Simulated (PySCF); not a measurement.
The vertical singlet excitations below were computed for one of the candidates. The calculation used TDDFT PBE0/def2-SVPD, vertical, gas phase, core orbitals frozen in the response (PySCF). Geometries: PBE0-D3(BJ)/def2-SVP, one conformer each.

```csv
state,λ (nm),f
S1,273.3,0.0004
S2,245.7,0.094
S3,195.0,0.384
S4,193.9,0.039
S5,178.6,0.0080
S6,170.5,0.0026
S7,167.6,0.0012
S8,166.4,0.0056
S9,165.2,0.017
S10,160.3,0.011
```

Triplets computed (Tamm–Dancoff): 3.80, 3.99, 4.22, 6.28 eV.

Task: Which candidate is it? All have the formula C5H9NO.
A. `CN(C)/C=C/C=O`
B. `C=CC(=O)N(C)C`
C. `C1(/C=N/C)COC1`

Result: B. Its S1 lies at 4.54 eV; the nearest of the others has S1 at 5.06 eV. S1 is HOMO-1→LUMO (97%). Löwdin shares by element: HOMO nitrogen 43%, oxygen 24%, carbon 13% or more (atoms not listed hold the other 20%); LUMO carbon 68% or more, oxygen 10% (atoms not listed hold the other 23%). At the same level the other candidates give, for their lowest levels:
- `CN(C)/C=C/C=O`: 317 nm (f 0.000); 258 nm (f 0.479); 225 nm (f 0.028); 201 nm (f 0.005); 195 nm (f 0.011); T1 3.03 eV; HOMO -6.19, LUMO -0.93 eV
- `C/N=C/C1COC1`: 245 nm (f 0.001); 210 nm (f 0.000); 179 nm (f 0.003); 176 nm (f 0.207); 171 nm (f 0.020); HOMO -7.42, LUMO -0.42 eV

Conformer computed: `[CH2:1]=[CH:2][C:3](=[O:4])[N:5]([CH3:6])[CH3:7]`: C1–C2–C3–O4 5°, C2–C3–N5–C6 3°.

Time and hardware: 3 timed runs behind this (TDDFT PBE0/def2-SVPD; inputs of 16 atoms) needed 48 s to 3.9 min of wall time each, on one thread (processor not recorded).
